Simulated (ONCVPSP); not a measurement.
## silicon (Si) ONCV: all-electron and pseudo phase curves

silicon (Si), optimised norm-conserving Vanderbilt (ONCV), made with ONCVPSP 4.0.1 (PBEsol, fully relativistic). Core [Ne], reference 3s2 3p1.5 (charge +0.5). Waves: 3s: rc 1.62 bohr, ncon 4, nbas 8, qcut 4.7 1/bohr, 2 projectors, debl 1.4 Ha; 3p: rc 2.38 bohr, ncon 4, nbas 8, qcut 3.6 1/bohr, 1 projector. Local part: polynomial inside 1.16 bohr (lpopt 5, dvloc0 0 Ha). Core correction: Teter function fitted to the true core (icmod 2), fcfact 0.75.

Open shells are filled in proportion to 2j + 1.

The phase is arctan(r·R′/R) of the radial function R(r), unwrapped; energies in Ha, scanned from -2 to 5 Ha. A pole is an energy at which the radial function vanishes at the test radius. The pseudo phase is shifted by a multiple of π to meet the all-electron one at the reference energy, and phase errors are pseudo minus all-electron; the curves can meet again beyond the range given. Levels narrower than the energy grid can be missing from the lists of poles.

Problem. For each channel, where are the poles, and over which energies does the pseudopotential scatter like the atom?

Solution.

| channel | radius (bohr) | reference energy (Ha) | poles, all-electron | poles, pseudo | unbroken range about the reference energy with phases within 0.05 rad | phase error 1 Ha above the reference energy (rad) |
| --- | --- | --- | --- | --- | --- | --- |
| s | 1.65 | -0.54 | 2.38 | 2.32, 3.80 | below 3.0 | -0.000 |
| p3/2 | 2.41 | -0.28 | 0.54, 4.43 | 0.51, 3.04 | below 1.0 | -0.022 |
| p1/2 | 2.41 | -0.28 | 0.54, 4.42 | 0.50, 3.05 | below 1.0 | -0.022 |

Note: no bound ghost flagged; GHOST(+) flagged for s at 87.1 eV.

Phases in the p1/2 channel:

| E (Ha) | all-electron | pseudo |
| --- | --- | --- |
| -1.98 | 1.253 | 1.251 |
| -1.80 | 1.224 | 1.222 |
| -1.62 | 1.186 | 1.184 |
| -1.44 | 1.136 | 1.133 |
| -1.26 | 1.064 | 1.061 |
| -1.08 | 0.954 | 0.950 |
| -0.90 | 0.767 | 0.762 |
| -0.72 | 0.418 | 0.411 |
| -0.54 | -0.184 | -0.188 |
| -0.36 | -0.780 | -0.780 |
| -0.18 | -1.124 | -1.124 |
| 0.00 | -1.312 | -1.314 |
| 0.18 | -1.427 | -1.432 |
| 0.36 | -1.508 | -1.516 |
| 0.54 | -1.572 | -1.585 |
| 0.72 | -1.627 | -1.649 |
| 0.90 | -1.682 | -1.719 |
| 1.08 | -1.741 | -1.809 |
| 1.26 | -1.813 | -1.951 |
| 1.44 | -1.913 | -2.252 |
| 1.62 | -2.073 | -3.054 |
| 1.80 | -2.380 | -3.959 |
| 1.98 | -3.001 | -4.309 |
| 2.16 | -3.725 | -4.461 |
| 2.34 | -4.120 | -4.546 |
| 2.52 | -4.313 | -4.603 |
| 2.70 | -4.422 | -4.647 |
| 2.88 | -4.492 | -4.682 |
| 3.06 | -4.541 | -4.714 |
| 3.24 | -4.578 | -4.745 |
| 3.42 | -4.607 | -4.777 |
| 3.60 | -4.632 | -4.813 |
| 3.78 | -4.653 | -4.857 |
| 3.96 | -4.671 | -4.916 |
| 4.14 | -4.688 | -5.006 |
| 4.32 | -4.704 | -5.169 |
| 4.50 | -4.720 | -5.545 |
| 4.68 | -4.735 | -6.421 |
| 4.86 | -4.750 | -7.142 |

The ONCVPSP run behind this took 2.4 s (wall time) on one thread (processor not recorded).
